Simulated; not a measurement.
All-electron atom: K10+ in [He] 2s2 2p5.

All-electron calculation, Dirac Kohn-Sham, PBEsol, spin-unpolarised, spherical densities, finite nucleus; open shells fill j = l - 1/2 first; Fermi nuclear charge, rms radius 3.4349 fm. Program: a radial shooting solver on a logarithmic mesh with Libxc functionals.

Energy parts (hartree):
part                       energy
total                  -554.37400
kinetic                 558.70100
electron-nucleus      -1226.67017
Hartree                 138.92082
exchange-correlation    -25.32564

Orbitals (lengths in bohr, moments of r in powers of bohr; <r^-3> diverges for s and p1/2):
orbital  occ.  eigenvalue (hartree)  <r^-3>
1s1/2       2             -139.9113       -
2s1/2       2             -22.24819       -
2p1/2       2             -19.83569       -
2p3/2       3             -19.71891   166.7

The highest occupied level is 2p3/2 at -536.58 eV. The density falls to 0.001 e/bohr^3 at r = 1.19 bohr. Summed over all electrons, <r^2> = 1.032 bohr^2, which gives a Langevin (diamagnetic) susceptibility term of -0.818 x 10^-6 cm^3/mol. The electron density at the nucleus is 5166 e/bohr^3.

Timing: the run behind this took 0.03 s (wall time) on one thread (processor not recorded).
